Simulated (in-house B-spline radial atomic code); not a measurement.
Response of the hassium ion Hs⁸⁺ as one setting changes: the share of exact exchange in a PBE hybrid. A dash marks a strongly mixed or unbound state. Computed with a B-spline radial code for spherical atoms: linear response of the closed shell [Rn] 5f14 with the functional's adiabatic kernel; scalar-relativistic (spin-free one-electron X2C), finite nucleus, no spin-orbit coupling, no double excitations, S, P, D and F terms only; shells from n = 4 respond. Only terms of natural parity with L up to 3 were computed.

Spin-orbit coupling is strong here, so these LS terms don't match observed levels.

| share of exact exchange in a PBE hybrid | lowest 1P (eV) | lowest 3P, Tamm-Dancoff (eV) | minus highest occupied level (eV) | α (bohr³) |
| --- | --- | --- | --- | --- |
| 0 | 5f → 6d 51.39 | - | 147.42 | 2.106 |
| 0.1 | 5f → 6d 51.62 | - | 148.92 | 2.103 |
| 0.2 | 5f → 6d 51.84 | - | 150.42 | 2.101 |
| 0.3 | 5f → 6d 52.06 | - | 151.93 | 2.098 |
| 0.4 | 5f → 6d 52.28 | - | 153.33 | 2.095 |
| 0.5 | 5f → 6d 52.49 | - | 154.41 | 2.092 |
| 0.6 | ? | ? | ? | ? |
| 0.7 | 5f → 6d 52.91 | - | 156.56 | 2.087 |
| 0.8 | 5f → 6d 53.12 | - | 157.63 | 2.085 |
| 0.9 | ? | ? | ? | ? |
| 1 | 5f → 6d 53.52 | - | 159.79 | 2.08 |

Question: What belongs in the row for 0.6?

Answer: lowest 1P (eV): 5f → 6d 52.70; lowest 3P, Tamm-Dancoff (eV): -; minus highest occupied level (eV): 155.48; α (bohr³): 2.09.

Question: What belongs in the row for 0.9?

Answer: lowest 1P (eV): 5f → 6d 53.32; lowest 3P, Tamm-Dancoff (eV): -; minus highest occupied level (eV): 158.71; α (bohr³): 2.082.

Run times: 11 timed runs behind this took 3.3 to 4.4 s of wall time each (median 4.4 s), on one thread of Intel Xeon 6975P-C (Granite Rapids). The hosts were shared, so the times are rough.
